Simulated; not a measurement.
The numbers below are computed, except where a source is named.
The thallium ion Tl4+, configuration [Xe] 4f14 5d9 (the NIST ground configuration).

Level of theory: scalar-relativistic Kohn-Sham, BLYP, spin-polarised, spherical densities, finite nucleus; open shells are filled with parallel spins first (spin-orbit coupling, left out, can overturn this in heavy ions); Fermi nuclear charge, rms radius 5.4759 fm (a radial shooting solver on a logarithmic mesh with Libxc functionals).

Energy parts (eV):
part                       energy
total                  -550698.08
kinetic                 619895.23
electron-nucleus      -1369461.15
Hartree                 209149.43
exchange-correlation    -10281.59

Orbitals (lengths in bohr, moments of r in powers of bohr; r(max) is where P^2 peaks):
[
 {"orbital": "1s down", "occ.": "1", "eigenvalue (eV)": "-85635.52", "r(max)": "0.01003"},
 {"orbital": "1s up", "occ.": "1", "eigenvalue (eV)": "-85635.52", "r(max)": "0.01003"},
 {"orbital": "2s up", "occ.": "1", "eigenvalue (eV)": "-15287.07", "r(max)": "0.05815"},
 {"orbital": "2s down", "occ.": "1", "eigenvalue (eV)": "-15286.97", "r(max)": "0.05815"},
 {"orbital": "2p up", "occ.": "3", "eigenvalue (eV)": "-13160.38", "r(max)": "0.04832"},
 {"orbital": "2p down", "occ.": "3", "eigenvalue (eV)": "-13160.30", "r(max)": "0.04832"},
 {"orbital": "3s up", "occ.": "1", "eigenvalue (eV)": "-3684.130", "r(max)": "0.1639"},
 {"orbital": "3s down", "occ.": "1", "eigenvalue (eV)": "-3684.090", "r(max)": "0.1639"},
 {"orbital": "3p up", "occ.": "3", "eigenvalue (eV)": "-3071.719", "r(max)": "0.1638"},
 {"orbital": "3p down", "occ.": "3", "eigenvalue (eV)": "-3071.675", "r(max)": "0.1638"},
 {"orbital": "3d up", "occ.": "5", "eigenvalue (eV)": "-2435.738", "r(max)": "0.1334"},
 {"orbital": "3d down", "occ.": "5", "eigenvalue (eV)": "-2435.665", "r(max)": "0.1334"},
 {"orbital": "4s up", "occ.": "1", "eigenvalue (eV)": "-857.9939", "r(max)": "0.3689"},
 {"orbital": "4s down", "occ.": "1", "eigenvalue (eV)": "-857.8963", "r(max)": "0.3689"},
 {"orbital": "4p up", "occ.": "3", "eigenvalue (eV)": "-657.1417", "r(max)": "0.3889"},
 {"orbital": "4p down", "occ.": "3", "eigenvalue (eV)": "-657.0505", "r(max)": "0.3889"},
 {"orbital": "4d up", "occ.": "5", "eigenvalue (eV)": "-421.3311", "r(max)": "0.3954"},
 {"orbital": "4d down", "occ.": "5", "eigenvalue (eV)": "-421.2259", "r(max)": "0.3954"},
 {"orbital": "5s up", "occ.": "1", "eigenvalue (eV)": "-177.0598", "r(max)": "0.8072"},
 {"orbital": "5s down", "occ.": "1", "eigenvalue (eV)": "-176.4743", "r(max)": "0.8066"},
 {"orbital": "4f up", "occ.": "7", "eigenvalue (eV)": "-160.3665", "r(max)": "0.3578"},
 {"orbital": "4f down", "occ.": "7", "eigenvalue (eV)": "-160.2295", "r(max)": "0.3578"},
 {"orbital": "5p up", "occ.": "3", "eigenvalue (eV)": "-121.8944", "r(max)": "0.9027"},
 {"orbital": "5p down", "occ.": "3", "eigenvalue (eV)": "-121.1970", "r(max)": "0.9018"},
 {"orbital": "5d up", "occ.": "5", "eigenvalue (eV)": "-59.6368", "r(max)": "1.099"},
 {"orbital": "5d down", "occ.": "4", "eigenvalue (eV)": "-58.8975", "r(max)": "1.098"},
 {"orbital": "6s up", "occ.": "0", "eigenvalue (eV)": "-47.2999", "r(max)": "1.889"},
 {"orbital": "6s down", "occ.": "0", "eigenvalue (eV)": "-46.8882", "r(max)": "1.895"},
 {"orbital": "6p up", "occ.": "0", "eigenvalue (eV)": "-35.3816", "r(max)": "2.268"},
 {"orbital": "6p down", "occ.": "0", "eigenvalue (eV)": "-35.1187", "r(max)": "2.279"}
]

The highest occupied level is 5d down at -58.897 eV. The electron density at the nucleus is 2.721e+06 e/bohr^3 (large components only). For comparison, the ionisation energy in NIST's Atomic Spectra Database is 62.6 eV (measured). In exact Kohn-Sham theory the highest level is minus the ionisation energy, but local and semilocal functionals leave it too shallow, through self-interaction and a potential that decays too fast; potentials with the right tail come closer. The spin density at the nucleus is -6.737 e/bohr^3 (1s -0.107, 2s -1.009, 3s 0.033, 4s 1.107, 5s -6.761). Spin moment in Bohr magnetons: 1.

The run behind this took 0.31 s of wall time on one thread (processor not recorded).
